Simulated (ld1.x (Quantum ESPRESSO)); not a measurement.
Pseudopotential generation for thorium (Th): ultrasoft, LDA (PZ), scalar-relativistic.

Input for ld1.x (Quantum ESPRESSO) 7.5:

```
&input
   title='Th', zed=90., rel=1, dft='PZ', iswitch=3,
   config='[Rn] 5f0 6d2 7s1.5 7p0',
   nld=4, rlderiv=3.90, eminld=-6.0, emaxld=5.0, deld=0.02
 /
 &inputp
   pseudotype=3, tm=.true., lloc=-1, rcloc=1.65,
   nlcc=.true., rcore=1.30,
   file_pseudopw='Th.UPF', file_wfcaegen='ae.wfc', file_wfcncgen='nc.wfc', file_beta='beta', file_chi='chi', file_wfcusgen='us.wfc'
 /
8
6S  1  0   2.00   0.00  2.80  3.00  0.0
7S  2  0   1.50   0.00  2.80  3.00  0.0
6P  2  1   6.00   0.00  2.45  3.20  0.0
7P  3  1   0.00   0.00  2.45  3.20  0.0
6D  3  2   2.00   0.00  2.65  3.60  0.0
6D  3  2   0.00   1.90  2.65  3.60  0.0
5F  4  3   0.00   0.00  1.10  1.45  0.0
5F  4  3   0.00   0.35  1.10  1.45  0.0
 &test
   configts(1)='5f0 6s2 6p6 6d2 7s1.5 7p0'
 /
```

Command:

```bash
ld1.x < Th.in > Th.out
```

Output (shortened: banner, matrices, multipoles, cross overlaps and the repeated all-electron block are left out):

```
Program LD1 v.7.5
     --------------------------- All-electron run ----------------------------

     Th
     scalar relativistic calculation

     atomic number is 90.00
     dft =PZ   lsd =0 sic =0 latt =0  beta=0.20 tr2=1.0E-14
     Exchange-correlation= PZ
                           (   1   1   0   0   0   0   0)
     mesh =1289 r(mesh) =  99.50325 a.u. xmin = -7.00 dx = 0.01250
     1 Ry =  13.60569312 eV, c = 137.03599908

     n l     nl                  e(Ry)          e(Ha)          e(eV)
     1 0     1S 1( 2.00)     -8083.6998     -4041.8499   -109984.3385
     2 0     2S 1( 2.00)     -1499.2556      -749.6278    -20398.4117
     2 1     2P 1( 6.00)     -1254.5526      -627.2763    -17069.0572
     3 0     3S 1( 2.00)      -375.8988      -187.9494     -5114.3636
     3 1     3P 1( 6.00)      -307.6210      -153.8105     -4185.3971
     4 0     4S 1( 2.00)       -94.6089       -47.3044     -1287.2195
     4 1     4P 1( 6.00)       -72.2922       -36.1461      -983.5857
     3 2     3D 1(10.00)      -246.4534      -123.2267     -3353.1698
     5 0     5S 1( 2.00)       -21.0414       -10.5207      -286.2830
     5 1     5P 1( 6.00)       -14.2196        -7.1098      -193.4673
     4 2     4D 1(10.00)       -49.1957       -24.5978      -669.3409
     6 0     6S 1( 2.00)        -3.6071        -1.8035       -49.0770
     5 2     5D 1(10.00)        -6.9006        -3.4503       -93.8872
     4 3     4F 1(14.00)       -24.4496       -12.2248      -332.6539
     6 1     6P 1( 6.00)        -1.9389        -0.9695       -26.3803
     5 3     5F 1( 0.00)        -0.5062        -0.2531        -6.8869
     6 2     6D 1( 2.00)        -0.4355        -0.2178        -5.9258
     7 0     7S 1( 1.50)        -0.5198        -0.2599        -7.0725
     7 1     7P 1( 0.00)        -0.2507        -0.1254        -3.4111

     final scf error:  4.7E-15 reached in  29 iterations

     Etot =  -52868.317210 Ry,  -26434.158605 Ha, -719310.099883 eV

     Ekin =   61681.373295 Ry,   30840.686647 Ha,  839217.836454 eV
     Encl = -133397.094694 Ry,  -66698.547347 Ha,-1814959.933909 eV
     Eh   =   19727.651954 Ry,    9863.825977 Ha,  268408.378526 eV
     Exc  =    -880.247764 Ry,    -440.123882 Ha,  -11976.380954 eV

     normalization and overlap integrals

     s(1S/1S) =  1.000000  <r> =   0.0141  <r2> =    0.0003  r(max) =   0.0084
     s(2S/2S) =  1.000000  <r> =   0.0592  <r2> =    0.0042  r(max) =   0.0498
     s(2P/2P) =  1.000000  <r> =   0.0549  <r2> =    0.0037  r(max) =   0.0423
     s(3S/3S) =  1.000000  <r> =   0.1528  <r2> =    0.0267  r(max) =   0.1405
     s(3P/3P) =  1.000000  <r> =   0.1566  <r2> =    0.0285  r(max) =   0.1441
     s(4S/4S) =  1.000000  <r> =   0.3318  <r2> =    0.1242  r(max) =   0.3167
     s(4P/4P) =  1.000000  <r> =   0.3567  <r2> =    0.1445  r(max) =   0.3371
     s(3D/3D) =  1.000000  <r> =   0.1422  <r2> =    0.0236  r(max) =   0.1165
     s(5S/5S) =  1.000000  <r> =   0.6967  <r2> =    0.5425  r(max) =   0.6621
     s(5P/5P) =  1.000000  <r> =   0.7848  <r2> =    0.6911  r(max) =   0.7318
     s(4D/4D) =  1.000000  <r> =   0.3709  <r2> =    0.1583  r(max) =   0.3371
     s(6S/6S) =  1.000000  <r> =   1.5310  <r2> =    2.6162  r(max) =   1.4017
     s(5D/5D) =  1.000000  <r> =   0.9291  <r2> =    0.9804  r(max) =   0.8396
     s(4F/4F) =  1.000000  <r> =   0.3703  <r2> =    0.1610  r(max) =   0.2975
     s(6P/6P) =  1.000000  <r> =   1.8741  <r2> =    3.9482  r(max) =   1.6698
     s(5F/5F) =  1.000000  <r> =   1.5865  <r2> =    3.1345  r(max) =   1.1476
     s(6D/6D) =  1.000000  <r> =   3.0244  <r2> =   10.6482  r(max) =   2.4295
     s(7S/7S) =  1.000000  <r> =   3.8911  <r2> =   16.9658  r(max) =   3.4476
     s(7P/7P) =  1.000000  <r> =   5.2770  <r2> =   31.3198  r(max) =   4.5960

     ------------------------ End of All-electron run ------------------------

     --------------------- Generating US pseudopotential ---------------------

      Generating local potential from pseudized AE potential:
      Matching radius rcloc =   1.6500

      Local pseudo, rcloc= 1.649 Estimated cut-off energy=     9.09 Ry

      Computing core charge for nlcc:

       r > 1.30 : true rho core
       r < 1.30 : rho core = a sin(br)/r    a=  12.21  b=   2.09

      Integrated core pseudo-charge :   9.54

      Wfc   6S  rcut= 2.788  Using Troullier-Martins method
      Wfc-us  6S rcutus= 3.005  Estimated cut-off energy=     6.54 Ry

      Wfc   7S  rcut= 2.788  Using Troullier-Martins method
      Wfc-us  7S rcutus= 3.005  Estimated cut-off energy=    13.30 Ry

      Wfc   6P  rcut= 2.460  Using Troullier-Martins method
      Wfc-us  6P rcutus= 3.239  Estimated cut-off energy=     8.38 Ry

      Wfc   7P  rcut= 2.460  Using Troullier-Martins method
      Wfc-us  7P rcutus= 3.239  Estimated cut-off energy=    15.66 Ry

      Wfc   6D  rcut= 2.652  Using Troullier-Martins method
      Wfc-us  6D rcutus= 3.579  Estimated cut-off energy=     9.08 Ry

      Wfc   6D  rcut= 2.652  Using Troullier-Martins method
      Wfc-us  6D rcutus= 3.579  Estimated cut-off energy=     8.80 Ry

      Wfc   5F  rcut= 1.105  Using Troullier-Martins method
      Wfc-us  5F rcutus= 1.455  Estimated cut-off energy=    73.20 Ry

      Wfc   5F  rcut= 1.105  Using Troullier-Martins method
      Wfc-us  5F rcutus= 1.455  Estimated cut-off energy=    75.97 Ry

     ------------------- End of pseudopotential generation -------------------

     Computing logarithmic derivative in   3.88242

       Warning: n=1, l=0 expected 0 nodes, found 1
       Setting wfc to zero for this iteration
       (This warning will only be printed once per wavefunction)

       Warning: n=2, l=1 expected 0 nodes, found 1
       Setting wfc to zero for this iteration
       (This warning will only be printed once per wavefunction)

       Warning: n=3, l=1 expected 1 nodes, found 3
       Setting wfc to zero for this iteration
       (This warning will only be printed once per wavefunction)

       Zero norm: self consistency problem; state:  6 (l=  1, j=0.0)
     Computing logarithmic derivative in   3.88242
     Computing the partial wave expansion
     R is outside the sphere for l=    0 j= 0.00
     R is outside the sphere for l=    0 j= 0.00
     R is outside the sphere for l=    1 j= 0.00
     R is outside the sphere for l=    1 j= 0.00
     R is outside the sphere for l=    2 j= 0.00
     R is outside the sphere for l=    2 j= 0.00
     R is outside the sphere for l=    3 j= 0.00
     R is outside the sphere for l=    3 j= 0.00

     ---------------------- Testing the pseudopotential ----------------------

     Th
     scalar relativistic calculation

     atomic number is 90.00   valence charge is 12.00
     dft =PZ   lsd =0 sic =0 latt =0  beta=0.20 tr2=1.0E-14
     mesh =1289 r(mesh) =  99.50325 xmin = -7.00 dx = 0.01250

     n l     nl             e AE (Ry)        e PS (Ry)    De AE-PS (Ry)
     4 3     5F   1( 0.00)       -0.50617       -0.64252        0.13635  !
     1 0     6S   1( 2.00)       -3.60709       -3.74814        0.14104  !
     2 1     6P   1( 6.00)       -1.93892       -2.06650        0.12758  !
     3 2     6D   1( 2.00)       -0.43554       -0.52712        0.09158  !
     2 0     7S   1( 1.50)       -0.51982       -0.40917       -0.11065  !
     3 1     7P   1( 0.00)       -0.25071       -0.25071        0.00000

     eps = 1.6E-15  iter = 12

     Etot =  -52868.317210 Ry,  -26434.158605 Ha, -719310.099883 eV
     Etotps =   -86.654701 Ry,     -43.327350 Ha,   -1178.997268 eV

     Ekin =      12.080451 Ry,       6.040225 Ha,     164.362903 eV
     Encl =    -148.715807 Ry,     -74.357903 Ha,   -2023.381632 eV
     Ehrt =      52.530559 Ry,      26.265280 Ha,     714.714667 eV
     Ecxc =     -25.336069 Ry,     -12.668034 Ha,    -344.714777 eV
     (Ecc =     -14.322460 Ry,      -7.161230 Ha,    -194.866990 eV)
     Epseu=      22.786165 Ry,      11.393083 Ha,     310.021570 eV

     ---------------------- End of pseudopotential test ----------------------
```

A Bessel basis up to 400 Ry misses an occupied level by 0.11 Ry, so cutoffs and ghosts were not judged. Its overlap operator is not positive definite in a basis up to 400 Ry (lowest eigenvalue s -0.22, p -0.43), so the file is unfit for use: the generalised eigenproblem breaks down once the basis is large enough, and its test numbers describe a broken file. The potential misses its own reference levels by up to 1.9 eV, so it is not fit for use.

Generation and configuration tests took about 4 s on one core of a shared server CPU.
